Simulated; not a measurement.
Reactions of CH₅ClFNSi, SMILES `C[Si](N)(F)Cl`.

Gas-phase electronic energies from the program, PBE0-D4/def2-TZVP geometries. CCSD(T)/CBS is the MP2 limit (def2-TZVPP, def2-QZVPP) plus CCSD(T) − MP2 in def2-TZVPP, frozen cores. This one scheme is used for every species, atoms too. Open shells (•) are unrestricted, without spin–orbit coupling. Spin–orbit coupling would lower the free atoms: a little for C, Cl, F, Si. For Br outer-core shells are correlated without core-valence functions, so the limit isn't a true one: a few kJ/mol of doubt a bond, and 10 to 20 or more in all where bonds break to atoms. Scalar relativity is left out up to krypton. One conformer a species, not always the lowest.

```tsv
reaction	MP2/CBS(def2) (kcal/mol)	HF/CBS(def2) (kcal/mol)
`C[Si](N)(F)Cl` + `N=C=O` → `C[Si](F)(Cl)N=C=O` + NH₃	-8.9	-9.8
`C[Si](N)(F)Cl` + CH₃OH → `CO[Si](C)(N)F` + HCl	-0.8	-2.8
`C[Si](N)(F)Cl` + `C#C[SiH3]` → `C[SiH](N)Cl` + `C#C[SiH2]F`	4.5	4.4
`C[Si](N)(F)Cl` + HCl → `N[Si](F)(Cl)Cl` + CH₄	-23.3	-23.7
`C[Si](N)(F)Cl` + CH₃OH → `CO[Si](N)(F)Cl` + CH₄	-27.1	-30.4
`C[Si](N)(F)Cl` + HBr → `C[Si](F)(Cl)Br` + NH₃	-8.0	-4.2
`C[Si](N)(F)Cl` + `CC(O)C#N` → `C[Si](F)(Cl)C#N` + `CC(N)O`	15.2	16.6
`C[Si](N)(F)Cl` → C• + Cl• + F• + 5 H• + N• + Si•	929.0	669.8
`C[Si](N)(F)Cl` → `CCl` + `N[Si]F`	81.6	74.7
`C[Si](N)(F)Cl` + `BC[SiH2]BO` → `C[Si](N)(F)BO` + `BC[SiH2]Cl`	5.3	2.0
```

Question: Give the CCSD(T)/CBS values in the same order. (An estimate is asked.)

Answer: the program gave: -8.3, -1.9, 4.9, -21.9, -26.8, -6.7, 14.7, 910.5, 76.9, 5.3 kcal/mol.

Largest T1 diagnostic: 0.018, for `N=C=O`.

Wall times of runs on species here (2 to 14 atoms): PBE0-D4/def2-TZVPP single point (23 runs), 0.2 to 6 s each on 2 to 4 threads, plus one NVIDIA H100 GPU for 3 of the runs; PBE0-D4/def2-TZVP vibrational analysis (20 runs), 1.5 s to 4.4 min each on 2 to 4 threads, plus one NVIDIA H100 GPU for 3 of the runs. They ran on various AMD EPYC and Arm Neoverse processors (where recorded). Some hosts and some GPUs were shared, so the times are rough. The program was a development build.
